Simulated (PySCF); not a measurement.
PySCF input (CCSD(T)/cc-pVDZ):

```python
from pyscf import gto, scf, mp, cc as ccmod

mol = gto.M(
    atom='''
    Al    1.04668160    0.24044427    0.15282659
    Cl   -0.52137777    1.19312956   -1.25033127
    Cl   -0.27902580   -1.37699871    1.13346388
    ''',
    basis='cc-pvdz',
    charge=-1,
    spin=0,
    verbose=4,
)

mf = scf.RHF(mol)
mf.conv_tol = 1e-10
mf.max_cycle = 100
mf.kernel()
mp2 = mp.MP2(mf, frozen=15).run()
cc = ccmod.CCSD(mf, frozen=15)
cc.max_cycle = 100
cc.kernel()
et = cc.ccsd_t()
print(f'E(CCSD(T)) = {cc.e_tot + et:.9f}')
```

End of the output:

```
Extra cycle  E= -1161.09411414257  delta_E= -1.05e-11  |g|= 1.23e-06  |ddm|= 5.72e-06
converged SCF energy = -1161.09411414257

******** <class 'pyscf.mp.mp2.RMP2'> ********
nocc = 9, nmo = 39
frozen orbitals 15
E(RMP2) = -1161.41771876782  E_corr = -0.323604625256995
E(SCS-RMP2) = -1161.40871059599  E_corr = -0.314596453426715
E_corr(same-spin) = -0.0850720348634751
E_corr(oppo-spin) = -0.23853259039352

******** <class 'pyscf.cc.ccsd.CCSD'> ********
CC2 = 0
CCSD nocc = 9, nmo = 39
frozen orbitals 15
max_cycle = 100
direct = 0
conv_tol = 1e-07
conv_tol_normt = 1e-05
diis_space = 6
diis_start_cycle = 0
diis_start_energy_diff = 1e+09
Init t2, MP2 energy = -1161.41771876528  E_corr(MP2) -0.323604622712237
Init E_corr(CCSD) = -0.32360462271324
cycle = 1  E_corr(CCSD) = -0.347731529018107  dE = -0.0241269063  norm(t1,t2) = 0.0564151
cycle = 2  E_corr(CCSD) = -0.354018226950882  dE = -0.00628669793  norm(t1,t2) = 0.0218068
cycle = 3  E_corr(CCSD) = -0.356749815594088  dE = -0.00273158864  norm(t1,t2) = 0.0109008
cycle = 4  E_corr(CCSD) = -0.35724113062857  dE = -0.000491315034  norm(t1,t2) = 0.00324284
cycle = 5  E_corr(CCSD) = -0.357045721130294  dE = 0.000195409498  norm(t1,t2) = 0.00111626
cycle = 6  E_corr(CCSD) = -0.35704679423134  dE = -1.07310105e-06  norm(t1,t2) = 0.000263334
cycle = 7  E_corr(CCSD) = -0.357053886265915  dE = -7.09203458e-06  norm(t1,t2) = 9.80083e-05
cycle = 8  E_corr(CCSD) = -0.357054288603496  dE = -4.0233758e-07  norm(t1,t2) = 2.22655e-05
cycle = 9  E_corr(CCSD) = -0.357054082532958  dE = 2.06070538e-07  norm(t1,t2) = 8.32302e-06
cycle = 10  E_corr(CCSD) = -0.357054062430788  dE = 2.01021705e-08  norm(t1,t2) = 1.99879e-06
CCSD converged
E(CCSD) = -1161.451168204997  E_corr = -0.3570540624307875
CCSD(T) correction = -0.0072983246009903
E(CCSD(T)) = -1161.458466530
```
